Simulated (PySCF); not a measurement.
C₅H₂BrFOS.
Atom-mapped SMILES: `[O:1]=[C:2]([Br:3])[c:4]1[cH:5][cH:6][c:7]([F:8])[s:9]1` (hydrogens: H10 on C5; H11 on C6)

Geometry (PBE0-D3(BJ)/def2-SVP, Å), atoms numbered from 1 in this order:
```
atom  x, y, z in Å
O1    -2.5316   -1.6253   -0.5558
C2    -2.0453   -0.5893   -0.2357
Br3   -3.1869    0.9501    0.1904
C4    -0.6271   -0.3052   -0.1145
C5     0.0424    0.8465    0.2448
C6     1.4461    0.6956    0.2467
C7     1.7983   -0.5797   -0.1156
F8     3.0201   -1.0460   -0.2099
S9     0.4688   -1.6136   -0.4633
H10   -0.4844    1.7667    0.4984
H11    2.1710    1.4688    0.4969
```

Computed with PySCF at PBE0/pcSseg-1 and CAM-B3LYP/def2-SVPD, non-relativistic, on one gas-phase PBE0-D3(BJ)/def2-SVP geometry that isn't relaxed in the solvent. The solvent is an IEF-PCM continuum (van der Waals radii × 1.2). The model holds no explicit solvent molecules, cavitation or dispersion. Spin–orbit coupling is left out although an atom past zinc is present.

Gas phase at PBE0/pcSseg-1: HOMO -7.72 eV, LUMO -2.50 eV, dipole 3.45 D.

Q: What does the continuum do to the energy, the frontier levels and the dipole at PBE0/pcSseg-1 in chloroform and water?

A: 
```
   solvent      ε  E(solvent) − E(gas) (kJ/mol)  polarisation term (kJ/mol)  distortion of the solute (kJ/mol)  HOMO (eV)  LUMO (eV)  dipole (D)
chloroform  4.711                        -12.73                      -14.51                               1.78      -7.55      -2.39        4.32
     water  78.36                        -18.13                      -21.88                               3.75      -7.50      -2.36        4.72
```

The first energy column is the sum of the next two and covers electrostatics alone. From chloroform to water the lowering changes by a factor 1.42, Onsager's factor (ε − 1)/(2ε + 1) by 1.38 and ε itself by 16.6.

Q: Which radius a makes the point-dipole formula ΔE = −[(ε − 1)/(2ε + 1)]·μ²/a³ give the value in water, with the gas-phase dipole?

A: μ = 1.357 au and |ΔE| = 0.00691 Eh give a = 2.69 Å; the farthest nucleus lies 3.34 Å from the centroid of the nuclei, so such a sphere wouldn't even hold the nuclei. The formula assumes a rigid point dipole at the centre of a sphere.

Q: Give the dipole vector in the frame of the coordinates (D, pointing from negative to positive charge), gas and water.

A: Gas (2.90, 1.77, 0.60), solvent (3.92, 2.48, 0.84). Its length changes by +37 % and its direction by less than 1°.

Q: Which ESP-fitted charges (PBE0/pcSseg-1) respond most in chloroform (means over atoms taken as equivalent)?

A: 
| atoms | environment | gas (e) | solvent (e) | change |
| --- | --- | --- | --- | --- |
| O1 | carbonyl oxygen | -0.294 | -0.329 | -0.035 |
| H10 | aromatic hydrogen | +0.200 | +0.221 | +0.021 |
| H11 | aromatic hydrogen | +0.195 | +0.212 | +0.017 |
| C7 | aromatic C–F carbon | +0.114 | +0.127 | +0.013 |
| C4 | substituted aromatic carbon | -0.019 | -0.006 | +0.013 |
| Br3 | bromine bonded to C | -0.103 | -0.113 | -0.010 |
| C5 | aromatic CH carbon | -0.246 | -0.254 | -0.008 |
| C6 | aromatic CH carbon | -0.176 | -0.181 | -0.005 |

Gas phase at CAM-B3LYP/def2-SVPD: HOMO -8.93 eV, LUMO -1.53 eV, dipole 3.41 D.

Q: What does the continuum do to the energy, the frontier levels and the dipole at CAM-B3LYP/def2-SVPD in chloroform?

A: 
| solvent | ε | E(solvent) − E(gas) (kJ/mol) | polarisation term (kJ/mol) | distortion of the solute (kJ/mol) | HOMO (eV) | LUMO (eV) | dipole (D) |
| --- | --- | --- | --- | --- | --- | --- | --- |
| chloroform | 4.711 | -13.01 | -15.05 | 2.04 | -8.74 | -1.41 | 4.35 |

Q: How does the static polarisability (CAM-B3LYP/def2-SVPD, frozen core, with the continuum's full static response) change?

A: 
```csv
medium,isotropic (au),principal values (au),⟨r²⟩ of the electrons (bohr²)
gas,103.6,"61.7, 108.1, 141.1",2307.4
chloroform,133.3,"77.2, 143.8, 179.1",2307.6
```

The isotropic value in chloroform is 1.29 times the gas-phase one; no cavity-field correction is applied. ⟨r²⟩ is taken about the centre of nuclear charge.

Wall-clock times with 11 atoms in the input: PBE0/pcSseg-1 NMR shielding (3 runs), 52 to 63 s each; TDDFT CAM-B3LYP/def2-SVPD (2 runs), 99 s to 11 min each. They ran on one thread of Arm Neoverse N1. Each time covers all that its run computed. The hosts were shared, so the times are rough.
